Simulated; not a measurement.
Isolated molecules relaxed with PBE0-D4/def2-TZVP; ΔE leaves out vibrations. CBS: MP2 limit from def2 TZ/QZ plus the TZ coupled-cluster correction, frozen cores. Functionals use def2-TZVPP. For Br outer-core shells are correlated without core-valence functions, which leaves a few kJ/mol of doubt a bond. Scalar relativity is left out up to krypton. Each species was taken in one conformer, which may not be the lowest.

Consider the formal exchange of groups at the Si–F bond: `O=CO[SiH2]F` + `C=CBr` → `O=CO[SiH3]` + `F/C=C/Br`.

Q: Is it downhill or uphill in electronic energy at CCSD(T)/CBS, and by how much? (Best estimate.)

A: The calculation gave: Uphill: ΔE = +235.4 kJ/mol.

Q: What do these levels give: revPBE-D4, r2SCAN0-D4, PBE-QIDH, RPA@PBE/def2-TZVPP, MP2/def2-SVP, MP2/CBS(def2)? (An estimate is asked.)

A: the program gave: revPBE-D4 208.1, r2SCAN0-D4 228.2, PBE-QIDH 228.6, RPA@PBE/def2-TZVPP 220.9, MP2/def2-SVP 213.3, MP2/CBS(def2) 245.3 kJ/mol.

Q: What do rigid-rotor, harmonic-oscillator terms from PBE0-D4/def2-TZVP frequencies (298.15 K, 1 bar) make of the CCSD(T)/CBS value? (Estimate.)

A: Computed: ΔZPE = -6.9 kJ/mol, ΔH = +228.8 kJ/mol, ΔS = -1 J/(mol·K), ΔG = +229.0 kJ/mol.

Largest T1 diagnostic among the species: 0.016.

Leaving LDA and LC-ωPBE aside and taking each functional with its dispersion term where it has one, the values, not all of them listed here, spread over 23.8 kJ/mol, from revPBE-D4 to BHLYP-D4. LDA lies −3.8 kJ/mol from PBE without D4. From PBE to PBE0 (25 % exact exchange), in def2-TZVPP and without D4, ΔE moves by +8.2 kJ/mol. At CCSD(T), def2-SVP lies −32.4 kJ/mol from the extrapolated value and def2-TZVPP −5.3 kJ/mol.

Wall-clock times of runs on species here (6 to 8 atoms): revPBE-D4/def2-TZVPP single point (4 runs), 0.75 to 1.9 s each; LC-wPBE/def2-TZVPP single point (4 runs), 1 to 2.6 s each; PBE0-D4/def2-TZVPP single point (4 runs), 1.1 to 3.6 s each; CCSD(T)/def2-SVP single point (4 runs), 1.1 to 4.5 s each; PBE0-D4/def2-TZVP relaxation (4 runs), 7 to 28 s each; PBE0-D4/def2-TZVP vibrational analysis (4 runs), 29 s to 1.7 min each. They ran on 2 to 4 threads of Arm Neoverse V1 or Arm Neoverse V2. The hosts were shared, and the program was a development build.
